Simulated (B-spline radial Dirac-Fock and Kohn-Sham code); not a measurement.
These are calculated numbers from a radial B-spline solver; the model is Dirac-Fock energy differences between relaxed states, corrected for Breit and QED terms. The model has no electron correlation.

Q: An atom or ion in its tabulated ground configuration has these computed binding energies (the last is its least bound level). Which is it?

```
level  binding energy (eV)
   1s              70024.6
   2s              15716.4
2p1/2              15227.6
2p3/2              14015.5
   3s               6314.4
   3p               5944.6
```

A: Hf⁵⁸⁺: Z = 72 with 14 electrons, [Ne] 3s2 3p2. The hydrogen-like estimate √(E/Ry) = 71.7 for the K level lies 0.3 below Z (screening lowers it, relativity raises it); the outermost level, at 5944.6 eV, fixes the charge.

Q: An atom or ion in its tabulated ground configuration has these computed binding energies (the last is its least bound level). Which is it?

| level | binding energy (eV) |
| --- | --- |
| 1s | 52437.1 |
| 2s | 12479.9 |
| 2p | 11849.8 |

A: Sm⁵⁶⁺: Z = 62 with 6 electrons, [He] 2s2 2p2. The hydrogen-like estimate √(E/Ry) = 62.1 for the K level lies 0.1 above Z (screening lowers it, relativity raises it); the outermost level, at 11849.8 eV, fixes the charge.

Q: An atom or ion in its tabulated ground configuration has these computed binding energies (the last is its least bound level). Which is it?

```csv
level,binding energy (eV)
1s,56446.9
3s,2959.5
3d3/2,2215.7
3d5/2,2177.0
4s,1175.7
4p3/2,1036.3
4d,889.1
```

A: Ho²⁵⁺: Z = 67 with 42 electrons, [Kr] 4d6. The hydrogen-like estimate √(E/Ry) = 64.4 for the K level lies 2.6 below Z (screening lowers it, relativity raises it); the outermost level, at 889.1 eV, fixes the charge.

Q: Identify the element and charge state from the binding energies below (tabulated ground configuration; the least bound level is included).

| level | binding energy (eV) |
| --- | --- |
| M2 | 9993.0 |
| M4 | 7140.7 |
| M5 | 6766.7 |
| N1 | 3779.1 |
| N4 | 2577.9 |
| O1 | 1718.7 |
| O4,5 | 1234.3 |

A: Hs³⁶⁺: Z = 108 with 72 electrons, [Xe] 4f14 5d4.

Q: Identify the element and charge state from the binding energies below (tabulated ground configuration; the least bound level is included).

```tsv
level	binding energy (eV)
K	62350.4
L1	14283.4
L2	13860.7
L3	12917.7
```

A: Er⁵⁸⁺: Z = 68 with 10 electrons, [He] 2s2 2p6. The hydrogen-like estimate √(E/Ry) = 67.7 for the K level lies 0.3 below Z (screening lowers it, relativity raises it); the outermost level, at 12917.7 eV, fixes the charge.
